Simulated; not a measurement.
Reactions of `N=C([SiH3])CS`.

Gas-phase electronic energies from the program, PBE0-D4/def2-TZVP geometries. CBS: MP2 limit from def2 TZ/QZ plus the TZ coupled-cluster correction, frozen cores. This one scheme is used for every species. DFT in def2-TZVPP. Elements past krypton have def2 core potentials. For I, Se outer-core shells are correlated without core-valence functions, which leaves a few kJ/mol of doubt a bond. Scalar relativity is left out up to krypton. Each species was taken in one conformer, which may not be the lowest.

```
                                                  reaction  r2SCAN-D4 (kJ/mol)  PBE-D4 (kJ/mol)  MP2/CBS(def2) (kJ/mol)
               `N=C([SiH3])CS` + H–F → `FCS` + `N=C[SiH3]`                  64               67                      90
              `N=C([SiH3])CS` + HI → `N=C([SiH3])CI` + H₂S                   0               -1                     -12
   `N=C([SiH3])CS` + `C=C(C)O` → `C=C(C)O[SiH3]` + `N=CCS`                 -78              -66                     -83
                           `N=C([SiH3])CS` → `SC[SiH]1CN1`                 -23              -19                     -27
                         `N=C([SiH3])CS` → `N/C=C/[SiH2]S`                -141             -133                    -138
                 `N=C([SiH3])CS` + H₂O → `N=C(O)CS` + SiH₄                 -24              -18                      -2
         `N=C([SiH3])CS` + `OPS` → `OP([SiH3])S` + `N=CCS`                 -23              -26                     -17
`N=C([SiH3])CS` + `C[SiH2]O` → `C[SiH](O)CS` + `N=C[SiH3]`                 -20              -18                     -19
             `N=C([SiH3])CS` + NH₃ → `N=C([SiH3])CN` + H₂S                  24               25                      31
       `N=C([SiH3])CS` + H₂Se → `N=C([SiH3])[SeH]` + CH₃SH                  -4               -5                      -2
```

Task: Give the CCSD(T)/CBS values in the same order. (Best estimate.)

Result: the program gave: 76, -8, -82, -14, -129, -5, -18, -22, 25, 2 kJ/mol.

Largest T1 diagnostic: 0.014, for `OP([SiH3])S`.

Wall-clock times of runs on species here (2 to 13 atoms): PBE-D4/def2-TZVPP single point (24 runs), 0.2 to 4.2 s each; PBE0-D4/def2-TZVPP single point (24 runs), 0.15 to 4.6 s each; r2SCAN-D4/def2-TZVPP single point (24 runs), 0.45 to 7.5 s each; PBE0-D4/def2-TZVP relaxation (24 runs), 0.6 to 76 s each; PBE0-D4/def2-TZVP vibrational analysis (19 runs), 0.8 s to 3.1 min each; CCSD(T)/def2-TZVPP single point (24 runs), 0.25 s to 6.9 min each. They ran on 2 to 4 threads of various AMD EPYC, Arm Neoverse and Intel Xeon processors (where recorded). Some hosts were shared, and the program was a development build.
